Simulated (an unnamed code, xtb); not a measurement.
Final energies of C4H6S (drawn as CC1=C[C@H]1S), multiplicity 1 in kcal/mol relative to the start "flat 2D drawing taken as the geometry", each level at its own relaxed geometry (xtb for GFN2-xTB, else the unnamed code in def2-TZVP; the unnamed code runs restricted). Saddle points were followed down their imaginary modes. An optimiser finds the nearest stationary point, so a lower structure may exist.

The structure taken as zero, at PBE-D3(BJ)/def2-TZVP:

```xyz
11

C      1.8614    -0.5228     0.1145
C      1.1827     0.6177    -0.1030
C     -0.2517     0.8127     0.0595
C     -1.1712    -0.1652    -0.0786
S     -2.8688     0.0665     0.2868
H      1.3718    -1.4181     0.5037
H      1.7437     1.5022    -0.4237
H      2.9326    -0.5875    -0.0761
H     -0.5923     1.8287     0.2831
H     -0.8717    -1.1717    -0.3803
H     -3.3358    -0.9634    -0.4564
```
Charge 0, spin multiplicity 1.

| start | ends at PBE-D3(BJ) as | GFN2-xTB | PBE-D3(BJ) |
|---|---|---|---|
| force-field geometry of the drawing | same bonds (C1) | 18.3 | 25.2 |
| flat 2D drawing taken as the geometry | C=C/C=C/S (C1) | 0.0 | 0.0 |
